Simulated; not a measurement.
Q: Rf3+, 101 electrons, occupied as [Rn] 5f14 7s1. Calculated with a radial shooting solver on a logarithmic mesh with Libxc functionals: Dirac Kohn-Sham, PBE, spin-unpolarised, spherical densities, finite nucleus; Fermi nuclear charge, rms radius 5.95 fm (estimated from 0.836 A^(1/3) + 0.57 fm). Some entries of the table are withheld. Estimate them.

orbital  occ.  eigenvalue (eV)  r(max) (bohr)
1s1/2       2        -157149.4       0.006357
2s1/2       2        -30853.24        0.03978
2p1/2       2        -29943.91        0.02712
2p3/2       4        -22752.31        0.03777
3s1/2       2        -8102.252         0.1133
3p1/2       2        -7670.708         0.1039
3p3/2       4        -5961.661         0.1247
3d3/2       4        -5284.687        0.09487
3d5/2       6        -4967.207         0.1002
4s1/2       2        -2227.731         0.2510
4p1/2       2        -2022.893         0.2457
4p3/2       4        -1550.875         0.2845
4d3/2       4        -1229.308         0.2708
4d5/2       6        -1147.631         0.2813
4f5/2       6              (1)         0.2329
4f7/2       8              (2)         0.2374
5s1/2       2        -548.5910         0.5066
5p1/2       2        -461.5065         0.5146
5p3/2       4        -335.0905         0.5905
5d3/2       4        -207.9393         0.6197
5d5/2       6        -189.4814         0.6428
6s1/2       2        -104.9313          1.049
6p1/2       2              (3)          1.125
6p3/2       4              (4)          1.336
5f5/2       6         -47.1525         0.7353
5f7/2       8         -44.1492         0.7509
7s1/2       1         -27.9326          2.474

A: 
(1) 4f5/2 eigenvalue (eV): -724.0193
(2) 4f7/2 eigenvalue (eV): -700.8123
(3) 6p1/2 eigenvalue (eV): -77.6652
(4) 6p3/2 eigenvalue (eV): -56.7180

The run behind this needed 0.2 s of wall time on one thread (processor not recorded).
